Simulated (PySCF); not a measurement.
## Pu⁴⁸⁺: ionisation energy

Pu⁴⁸⁺ [Kr] 4d10 → Pu⁴⁹⁺ [Kr] 4d9 [4d3/2^4 4d5/2^5, M_J = 5/2], as a difference of total energies. Computed with PySCF 2.14 in an uncontracted even-tempered set (16 s from 6.8 bohr⁻², ratio 2.8; 14 p from 8.9 bohr⁻², ratio 2.8; 9 d from 8.9 bohr⁻², ratio 2.8; 3 f from 40 bohr⁻², ratio 3), with the two-component X2C-1e Hamiltonian. Correlated levels: [Ar] 3d10 frozen; the 90 highest virtual spinors dropped. "Screened" scales the spin-orbit matrix elements by Boettger's factors to mimic the two-electron term; Breit and QED terms are absent.

```tsv
method	ionisation energy (eV)
GHF (spin-free)	2799.4
GMP2 (spin-free)	2799.9
GHF (screened spin-orbit)	2773.1
GMP2 (screened spin-orbit)	2773.5
```

Breit and QED terms and the two-electron picture change are absent.

The spin-free rows lack the spin-orbit shift.

For comparison: 2774 ± 4 eV (theoretical estimate listed by NIST; NIST Atomic Spectra Database, ionization energies).
